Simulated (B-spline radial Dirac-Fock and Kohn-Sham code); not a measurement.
**X-ray scattering factor of Cm**

System: the Cm atom, configuration [Rn] 5f7 7s2 7p1 (an excited configuration).

Method: Dirac-Fock densities. Computed with a radial B-spline solver. f₀ is the Fourier transform of the spherical electron density, S the Waller-Hartree incoherent function, and s = sin θ/λ. The electron scattering factor follows from the Mott-Bethe formula f_e = 0.023934 Å⁻¹·(Z − f₀)/s².

```
s (Å⁻¹)      f₀       S  f_e (Å)
      0  96.000   0.000        –
   0.09  90.899   5.397   15.073
   0.11  89.170   6.831   13.511
   0.13  87.410   8.209   12.165
   0.17  83.833  10.835   10.077
    0.2  81.108  12.695    8.910
   0.25  76.560  15.588    7.444
    0.3  72.150  18.307    6.343
   0.37  66.472  21.920    5.162
   0.46  60.207  26.117    4.049
   0.56  54.435  30.226    3.172
   0.69  48.267  35.076    2.400
   0.84  42.468  40.128    1.816
   1.03  36.597  45.751    1.340
   1.27  30.750  51.577    0.968
   1.55  25.291  56.704    0.704
    1.9  20.118  61.760    0.503
   2.33  16.096  67.044    0.352
   2.86  13.401  72.497    0.242
    3.5  11.169  77.408    0.166
    4.3   8.658  81.512    0.113
   5.27   6.446  84.860    0.077
   6.46   5.075  87.698    0.052
```

f₀ starts at the number of electrons, 96, and has fallen to half at s ≈ 0.70 Å⁻¹. The sum of ⟨r²⟩ over the electrons is 119.0 bohr². It fixes the forward electron scattering factor, f_e(0) = (a₀/3)Σ⟨r²⟩ = 20.997 Å.
